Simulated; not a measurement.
A set of 12 reactions (isomerisation), with CCSD(T)/CBS values in kJ/mol:

```tsv
reaction	ΔE
`[SiH3][C@H]1[O][Ge@@H]1[Cl]` → `[CH3][Ge]1([Cl])[O][SiH2]1`	-219.3
`[AlH2][NH]CS` → `NC[S][AlH2]`	-10.2
`C#CC(C)F` → `CC#CCF`	-3.8
`[CH3][Ge@H]1[O][C@@H]1F` → `F[CH2][GeH]1[CH2][O]1`	64.9
`CC1(I)BC1` → `C=C(I)BC`	-92.6
`C[O][AlH][SH]` → `[CH3][Al]([OH])[SH]`	-109.8
`O=C(O)O[SiH3]` → `O[SiH]1OCO1`	-150.9
`OC[CH2][SnH3]` → `[CH3][SnH]([CH3])[OH]`	-155.0
`CCC(O)(O)F` → `COC(C)(O)F`	47.6
`[SiH3]OC[SiH2]S` → `O[SiH2]SC[SiH3]`	-57.6
`CB1N=C1C` → `BC1(C)C=N1`	211.2
`CB[SiH](F)F` → `CB(F)[SiH2]F`	6.8
```

Isolated molecules relaxed with PBE0-D4/def2-TZVP; ΔE leaves out vibrations. CCSD(T)/CBS adds triple-zeta CCSD(T) − MP2 to the extrapolated MP2 energy (def2 sets, frozen cores). DFT in def2-TZVPP. B3LYP here is the variant with VWN-RPA as its local correlation; programs differ in this. def2 core potentials past Kr. For Ge, I, Sn outer-core shells are correlated without core-valence functions, which leaves a few kJ/mol of doubt a bond. Scalar relativity is left out up to krypton. Each species was taken in one conformer, which may not be the lowest. Close contacts that the SMILES don't draw, and that count in the energies: B···I 2.58 Å in `CC1(I)BC1`.

**Question.** Give the mean, mean absolute and largest difference (level minus CCSD(T)/CBS, kJ/mol) for: B3LYP-D4, ωB97M-V, B2PLYP, PBE, r2SCAN, PBE0, MP2/def2-TZVPP, SCS-MP2/def2-TZVPP, CCSD(T)/def2-TZVPP, HF/def2-QZVPP, MP2/def2-QZVPP, SCS-MP2/def2-QZVPP, MP2/CBS(def2), CCSD/CBS(def2). (Best estimate.)

**Answer.** The program gave:
```tsv
level	mean	mean absolute	largest
B3LYP-D4	3.0	8.6	25.3
ωB97M-V	3.7	5.5	14.6
B2PLYP	2.1	6.1	16.2
PBE	4.5	9.9	32.3
r2SCAN	3.3	6.9	20.5
PBE0	4.7	9.1	19.7
MP2/def2-TZVPP	0.3	3.0	11.8
SCS-MP2/def2-TZVPP	1.2	3.1	-6.0
CCSD(T)/def2-TZVPP	2.3	3.9	12.2
HF/def2-QZVPP	5.7	14.8	-32.6
MP2/def2-QZVPP	-1.0	4.7	13.0
SCS-MP2/def2-QZVPP	-0.2	2.1	-4.7
MP2/CBS(def2)	-2.0	5.8	13.7
CCSD/CBS(def2)	0.4	2.1	6.0
```

The largest T1 diagnostic in the set is 0.014, for `[CH3][Ge@H]1[O][C@@H]1F` (customary mark 0.02).

CCSD(T)/CBS is a level of theory with its own doubt, and the functionals carry their triple-zeta basis error, so these figures describe this set and don't rank the functionals.

Wall-clock times of runs on species here (9 to 13 atoms): PBE0-D4/def2-TZVPP single point (24 runs), 1.4 to 7 s each on 2 to 4 threads, plus one NVIDIA H100 GPU for 2 of the runs; B97M-V/def2-TZVPP single point (14 runs), 4 to 18 s each on 2 to 4 threads; PBE0-D4/def2-TZVP relaxation (24 runs), 11 s to 2.1 min each on 2 to 4 threads, plus one NVIDIA H100 GPU for 2 of the runs; PBE0-D4/def2-TZVP vibrational analysis (14 runs), 54 s to 5.3 min each on 2 to 4 threads. They ran on various AMD EPYC, Arm Neoverse and Intel Xeon processors (where recorded). Some hosts and some GPUs were shared with other jobs. The program was a development build.
